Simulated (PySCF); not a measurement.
Al2(mu-F)2(OH)4 (Al₂F₂H₄O₄), SMILES [OH][Al]([OH])[F].[OH][Al]([OH])[F] (of the two monomers; the molecule is their bridged dimer), neutral, multiplicity 1.

Geometry optimised at PBE-D3(BJ)/def2-SVP. The isomer is the one that the SMILES or the coordinates give; other isomers of the formula were not compared. The values are those of a single conformer.

Level of theory: PBE-D3(BJ)/def2-SVP (PySCF).

Frequencies are harmonic and unscaled.

```tsv
mode	ν (cm⁻¹)	IR (km/mol)	moving atoms (share of kinetic energy)
1	37	1.9	O 70 %, F 20 %, H 9 %
2	71	66.6	O 81 %, H 19 %
3	78	0.0	H 54 %, F 33 %, O 13 %
4	161	0.0	O 82 %, H 14 %
5	181	0.0	O 59 %, Al 32 %, H 9 %
6	188	337.5	H 81 %, O 19 %
7	195	60.8	O 49 %, F 25 %, H 14 %, Al 13 %
8	204	0.0	H 82 %, O 13 %
9	213	60.4	O 55 %, H 19 %, Al 15 %, F 11 %
10	214	0.0	H 84 %, O 10 %
11	232	0.0	F 42 %, H 41 %, O 16 %
12	254	0.0	Al 56 %, O 27 %, F 11 %
13	302	49.4	F 55 %, O 23 %, Al 14 %, H 8 %
14	359	0.0	Al 44 %, O 25 %, F 17 %, H 13 %
15	445	0.0	F 78 %, Al 19 %
16	526	57.1	F 39 %, H 31 %, O 25 %
17	544	0.0	F 54 %, H 30 %, O 16 %
18	562	199.1	Al 51 %, F 47 %
19	565	447.3	H 55 %, F 24 %, Al 12 %, O 9 %
20	578	0.0	H 59 %, F 25 %, O 8 %
21	593	0.0	H 64 %, O 33 %
22	596	347.9	H 63 %, O 32 %
23	789	257.1	O 52 %, Al 32 %, H 14 %
24	830	0.0	O 47 %, Al 42 %, H 9 %
25	942	0.0	Al 50 %, O 43 %
26	956	247.7	Al 52 %, O 41 %
27	3837	139.8	H 94 %
28	3837	89.5	H 94 %
29	3837	104.1	H 94 %
30	3838	0.0	H 94 %
```
